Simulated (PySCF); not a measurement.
[Mn(NCH)6]2+: Mn(II) (d5), charge +2. The structure is a PBE0-D3(BJ)/def2-SVP, IEF-PCM water geometry optimised for multiplicity 6; coordination octahedral, point group C1, metal–donor distances 2.23 Å.

Method (PySCF 2.14, density fitting): CASSCF(5,5) with orbitals averaged over all microstates of the shell, strongly contracted NEVPT2 on the averaged canonical orbitals; basis x2c-TZVPall on the metal, x2c-SVPall elsewhere; spin-free X2C; IEF-PCM water; spin-orbit coupling by state interaction with the mean-field operator over all roots.

CASSCF energies above the lowest CASSCF root:

```csv
state,CASSCF / cm⁻¹
6A1g-like,0
4T1g-like,24919
4T1g-like,24926
4T1g-like,24941
4T2g-like,28817
4T2g-like,28824
4T2g-like,28828
4Eg-like,30354
4Eg-like,30354
4A1g-like,30434
2T2g-like,34095
2T2g-like,34096
2T2g-like,34098
4T2g-like,35755
4T2g-like,35762
4T2g-like,35765
4Eg-like,38062
4Eg-like,38063
2A2g-like,38400
2T1g-like,38969
2T1g-like,38975
2T1g-like,38986
```

Q: How does dynamic correlation (SC-NEVPT2) move these states?

A: 
| state | NEVPT2 / cm⁻¹ | shift / cm⁻¹ |
| --- | --- | --- |
| 6A1g-like | 0 | 0 |
| 4T1g-like | 19949 | -4970 |
| 4T1g-like | 19959 | -4968 |
| 4T1g-like | 19975 | -4966 |
| 4T2g-like | 25071 | -3746 |
| 4T2g-like | 25084 | -3741 |
| 4T2g-like | 25088 | -3739 |
| 4Eg-like | 27642 | -2712 |
| 4Eg-like | 27642 | -2712 |
| 4A1g-like | 27738 | -2696 |
| 2T2g-like | 26589 | -7506 |
| 2T2g-like | 26591 | -7505 |
| 2T2g-like | 26592 | -7505 |
| 4T2g-like | 30502 | -5253 |
| 4T2g-like | 30508 | -5253 |
| 4T2g-like | 30510 | -5255 |
| 4Eg-like | 33468 | -4594 |
| 4Eg-like | 33468 | -4595 |
| 2A2g-like | 33165 | -5234 |
| 2T1g-like | 33921 | -5048 |
| 2T1g-like | 33929 | -5046 |
| 2T1g-like | 33944 | -5042 |

Gaps between spin states lean to high spin in this active space.

Cost: the PySCF run behind this (19 atoms in its input) took 54 s of wall time on one thread of Arm Neoverse V2, with a peak memory of 1 GiB. The host was shared with other jobs.
